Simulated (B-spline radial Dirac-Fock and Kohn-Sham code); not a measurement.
Es: scattering cross sections and density moments

System: neutral einsteinium, configuration [Rn] 5f11 7s2.

The run's input, task.json:

```json
{"items": [{
  "Z": 99,
  "q": 0,
  "cfg": [[1, 0, 2], [2, 0, 2], [2, 1, 6], [3, 0, 2], [3, 1, 6], [3, 2, 10], [4, 0, 2], [4, 1, 6], [4, 2, 10], [4, 3, 14], [5, 0, 2], [5, 1, 6], [5, 2, 10], [5, 3, 11], [6, 0, 2], [6, 1, 6], [7, 0, 2]],
  "A": 252,
  "rrms": 5.8505,
  "do": ["scatter"],
  "s": [0.0, 0.05, 0.1, 0.15, 0.2, 0.25, 0.3, 0.35, 0.4, 0.45, 0.5, 0.6, 0.7, 0.8, 0.9, 1.0, 1.1, 1.2, 1.4, 1.6, 1.8, 2.0, 2.5, 3.0, 3.5, 4.0, 5.0, 6.0],
  "pz": [0, 0.1, 0.2, 0.3, 0.4, 0.5, 0.6, 0.8, 1.0, 1.2, 1.4, 1.6, 1.8, 2.0, 2.5, 3.0, 4.0, 5.0, 7.0, 10.0, 15.0, 20.0, 30.0, 40.0, 60.0, 100.0],
  "hv_scatter": [1000, 2000, 5000, 8047.8, 10000, 17479.3, 20000, 30000, 50000, 100000, 200000, 500000, 1000000]
}]}
```

Launch: `python xray_run.py task.json out`

Method: configuration-average Dirac-Fock orbitals. Computed with a radial atomic solver.

- Sum of ⟨r⟩: 58.63 bohr
- Sum of ⟨r²⟩: 93.71 bohr²
- Sum of ⟨1/r⟩: 902.50 per bohr
- Langevin diamagnetic susceptibility: -74.2 × 10⁻⁶ cm³/mol
- Lamb shielding (α²/3)Σ⟨1/r⟩: 16020 ppm

Coherent scattering is the Thomson cross section weighted by f₀², without anomalous dispersion; incoherent scattering is Klein-Nishina weighted by S. The Lamb formula is the non-relativistic shielding expression. Electron correlation is left out.

```tsv
hν (keV)	coherent (b)	incoherent (b)	incoherent per electron (b)
1	6265	1.589	0.0160
2	5752	4.004	0.0404
5	4160	10.24	0.103
8.0478	3047	15.20	0.154
10	2558	17.87	0.181
17.4793	1485	25.62	0.259
20	1272	27.50	0.278
30	754.7	32.65	0.330
50	367.1	37.83	0.382
100	121.5	40.06	0.405
200	36.86	36.67	0.370
500	6.934	27.73	0.280
1000	1.852	20.63	0.208
```

Incoherent scattering overtakes coherent scattering between 200 and 500 keV.
